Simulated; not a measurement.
Ideal-gas functions of `FC[TeH]` at 500 K and 1 bar, from a frequency run at PBE0-D4/def2-TZVP.

Molar mass 161.63 g/mol, point group C1 (symmetry number 1), electronic degeneracy 1, moments of inertia 15.404, 183.549, 190.429 u Å². Harmonic wavenumbers (cm⁻¹, unscaled): 194, 266, 542, 611, 870, 1070, 1252, 1289, 1464, 2157, 3085, 3160.

Use S(trans) = R[1.5 ln M + 2.5 ln T − 1.1517]; rotational temperatures θ = 24.2544 K / I; S(rot) = R[ln(√π/σ · √(T³/θAθBθC)) + 1.5]; for each mode x = 1.438777 ν̃/T, S = R[x/(eˣ − 1) − ln(1 − e⁻ˣ)] and H = RT x/(eˣ − 1); 1 cm⁻¹ = 0.0119627 kJ/mol; R = 8.31446 J/(mol·K).

By hand: the entropy, in J/(mol·K).

Translation 183.0. Rotation: θ = 1.5746, 0.1321, 0.1274 K, giving 109.8. Vibration, mode by mode: 13.27, 10.74, 5.41, 4.62, 2.56, 1.63, 1.07, 0.98, 0.65, 0.12, 0.01, 0.01, in all 41.1. Electronic 0.0. Sum 333.9 J/(mol·K).

By hand: H − E and G − E in kJ/mol, counted from the electronic energy.

Zero-point energy ½ × 15960 × 0.0119627 = 95.5; thermal vibration 11.8; translation, rotation and pV give 4 RT = 16.6. H − E = 123.9 kJ/mol, and G − E = 123.9 − 500 × 333.9/1000 = -43.0 kJ/mol.

Vibration gives 12 % of the entropy. The sum counts one conformer and one mirror image; others add a mixing term.

Wall times of runs on this molecule (6 atoms): PBE0-D4/def2-TZVP relaxation, 10 s; PBE0-D4/def2-TZVP vibrational analysis, 39 s. They ran on 2 threads of Intel Xeon Platinum 8488C. The hosts were shared with other jobs. The program was a development build.
